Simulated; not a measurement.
C$_{2}$H$_{10}$Al$_{2}$, singlet, at a GFN2-xTB geometry (such geometries of metal compounds can be far from the true shape); the program with HF/6-31G**.

The program was given this input:
Input:
```yaml
crystal:
  periodic: [false, false, false]
  atoms:
    - {symbol: Al, position_ang: [1.28736537, -0.01642584, 0.22825477]}
    - {symbol: Al, position_ang: [-1.29083694, 0.01525372, 0.20781473]}
    - {symbol: C, position_ang: [0.02296813, 1.65687461, -0.32912975]}
    - {symbol: H, position_ang: [0.89539828, 2.29703449, -0.10511443]}
    - {symbol: H, position_ang: [-0.83691170, 2.31832018, -0.11884823]}
    - {symbol: H, position_ang: [0.03035899, 1.54625732, -1.43281829]}
    - {symbol: H, position_ang: [1.69750573, -0.02562045, 1.72313156]}
    - {symbol: H, position_ang: [2.40877121, -0.02718069, -0.84858799]}
    - {symbol: C, position_ang: [-0.01765425, -1.65508046, -0.33835543]}
    - {symbol: H, position_ang: [-0.89351296, -2.29639794, -0.13170284]}
    - {symbol: H, position_ang: [0.83879701, -2.31768363, -0.11796905]}
    - {symbol: H, position_ang: [-0.00747711, -1.53853160, -1.44141118]}
    - {symbol: H, position_ang: [-1.72472561, 0.01643009, 1.69600003]}
    - {symbol: H, position_ang: [-2.39495672, 0.03184494, -0.88667205]}
basis:
  gaussian:
    orbitals: 6-31G__.json
hamiltonian:
  xc: hf
```
The basis file holds 6-31G** in the JSON format of the Basis Set Exchange.

The log (banner, timings and long lists left out):

```
Functional definition: HF
1462 factors; their error is unknown
mean field evaluation 1: about -15380.7254 eV, gradient 2.6e1 eV
mean field evaluation 2: about -15382.6753 eV, gradient 8.8e0 eV
mean field evaluation 4: about -15382.9292 eV, gradient 2.3e-1 eV
mean field evaluation 8: about -15383.6697 eV, gradient 4.9e-1 eV
mean field -15383.66995741 eV, -565.3394435088 hartree, gradient 6.6e-6 eV, S^2 0.000000; 0 other end points of the search recorded, 0 dependent functions left out
reference -15383.66995741 eV, -565.3394435088 hartree; 24, 24 occupied and 94, 94 virtual orbitals, 1462 factors
Total energy: -15383.66995741 eV, -565.3394435088 hartree
```
